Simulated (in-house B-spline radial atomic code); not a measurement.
Spin-orbit splittings of orbital energies (j = l + 1/2 less j = l - 1/2) and ratios of mean radii (lower j over upper j) along the 27-electron series, configuration [Ar] 3d9. Computed with a B-spline radial code for spherical atoms: Dirac-Hartree-Fock, average of the configuration, finite nuclei.

```
  ion   Z  splitting of 3p (eV)  radius ratio of 3p  splitting of 3d (eV)  radius ratio of 3d  splitting of 2p (eV)  radius ratio of 2p
 W47+  74                316.75             0.93423                69.361             0.97699               1363.94             0.89007
Re48+  75                 338.5             0.93226                74.006             0.97633               1451.59             0.88675
Os49+  76                361.46             0.93025                78.883             0.97567               1543.87             0.88337
Ir50+  77                 385.7              0.9282                    84             0.97499               1641.01             0.87992
Pt51+  78                411.27             0.92611                89.366              0.9743               1743.22              0.8764
Au52+  79                438.24             0.92396                94.989              0.9736               1850.72             0.87281
Hg53+  80                466.66             0.92177                100.88             0.97289               1963.78             0.86915
Tl54+  81                496.62             0.91954                107.04             0.97217               2082.63             0.86541
Pb55+  82                528.18             0.91725                113.48             0.97144               2207.54              0.8616
Bi56+  83                561.42             0.91491                120.22              0.9707                2338.8             0.85772
Po57+  84                596.41             0.91253                127.25             0.96995               2476.69             0.85376
At58+  85                     ?                   ?                     ?                   ?                     ?                   ?
Rn59+  86                   672             0.90759                142.26             0.96842               2773.59             0.84559
Fr60+  87                712.78             0.90504                150.25             0.96763                2933.3             0.84139
Ra61+  88                755.67             0.90244                158.59             0.96684               3100.96              0.8371
Ac62+  89                     ?                   ?                     ?                   ?                     ?                   ?
Th63+  90                848.22             0.89705                176.31             0.96522               3461.69             0.82825
Pa64+  91                898.12             0.89426                185.71             0.96439               3655.65             0.82369
 U65+  92                950.52             0.89141                 195.5             0.96355               3859.03             0.81905
Np66+  93               1005.67             0.88849                205.68             0.96271               4072.69              0.8143
Pu67+  94               1063.56             0.88551                216.26             0.96185               4296.66             0.80946
Am68+  95               1124.44             0.88246                227.25             0.96097               4531.83             0.80452
Cm69+  96                     ?                   ?                     ?                   ?                     ?                   ?
Bk70+  97               1255.73             0.87614                250.52              0.9592               5037.82             0.79431
```

Problem. Fill in the row of At58+.

Solution. splitting of 3p (eV): 633.25; radius ratio of 3p: 0.91009; splitting of 3d (eV): 134.6; radius ratio of 3d: 0.96919; splitting of 2p (eV): 2621.54; radius ratio of 2p: 0.84971.

Problem. Fill in the row of Ac62+.

Solution. splitting of 3p (eV): 800.8; radius ratio of 3p: 0.89977; splitting of 3d (eV): 167.27; radius ratio of 3d: 0.96604; splitting of 2p (eV): 3277; radius ratio of 2p: 0.83272.

Problem. Fill in the row of Cm69+.

Solution. splitting of 3p (eV): 1188.47; radius ratio of 3p: 0.87933; splitting of 3d (eV): 238.67; radius ratio of 3d: 0.96009; splitting of 2p (eV): 4778.77; radius ratio of 2p: 0.79946.

Problem. With what power of Z does the column «splitting of 2p (eV)» change over this range?

Solution. A fit of the logarithm of its size against log Z from Z = 74 to 97 has slope 4.82. An unscreened hydrogenic electron would give 4 at low Z; screening and relativity both raise the apparent power.

Timing: 24 timed runs behind this took 0.36 to 0.9 s of wall time each (median 0.59 s), on one thread (processor not recorded).
